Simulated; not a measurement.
`C[S][Au]` + `[BH2][Al]([CH3])[CH3]` → `[BH2][Al]([CH3])[CH2]C` + `[SH][Au]`  (formal exchange of groups at a C–S bond)

Computed with an electronic-structure code on PBE0-D4/def2-TZVP structures; ΔE is electronic, products minus reactants. CCSD(T)/CBS adds triple-zeta CCSD(T) − MP2 to the extrapolated MP2 energy (def2 sets, frozen cores). DFT in def2-TZVPP. B3LYP here is the variant with VWN-RPA as its local correlation; programs differ in this. def2 core potentials past Kr. For Au outer-core shells are correlated without core-valence functions, which leaves a few kJ/mol of doubt a bond. One conformer a species, not always the lowest.

**Question.** Is it downhill or uphill in electronic energy at CCSD(T)/CBS, and by how much? (Estimate.)

**Answer.** The calculation gave: Uphill: ΔE = +0.04 eV.

**Question.** What do these levels give: ωB97M-V, B2PLYP, PBE0, B3LYP, MP2/def2-TZVPP, CCSD/CBS(def2)? (Estimate.)

**Answer.** The program gave: ωB97M-V -0.02, B2PLYP 0.06, PBE0 0.03, B3LYP 0.06, MP2/def2-TZVPP 0.06, CCSD/CBS(def2) 0.01 eV.

Largest T1 diagnostic among the species: 0.025, so the coupled-cluster value is less sure than usual.

In def2-TZVPP, CCSD(T) changes the Hartree–Fock value by +0.10 eV (the triples alone add +0.03 eV) and MP2 changes it by +0.15 eV. From PBE to PBE0 (25 % exact exchange), in def2-TZVPP and without D4, ΔE moves by −0.06 eV.

Wall-clock times of runs on species here (3 to 15 atoms): PBE0-D4/def2-TZVPP single point (4 runs), 1.8 to 3.7 s each; CCSD(T)/def2-TZVPP single point (4 runs), 9 s to 16 min each. They ran on 2 to 4 threads of Arm Neoverse V1 or Arm Neoverse V2 (where recorded). Some hosts were shared, so the times are rough. The program was a development build.
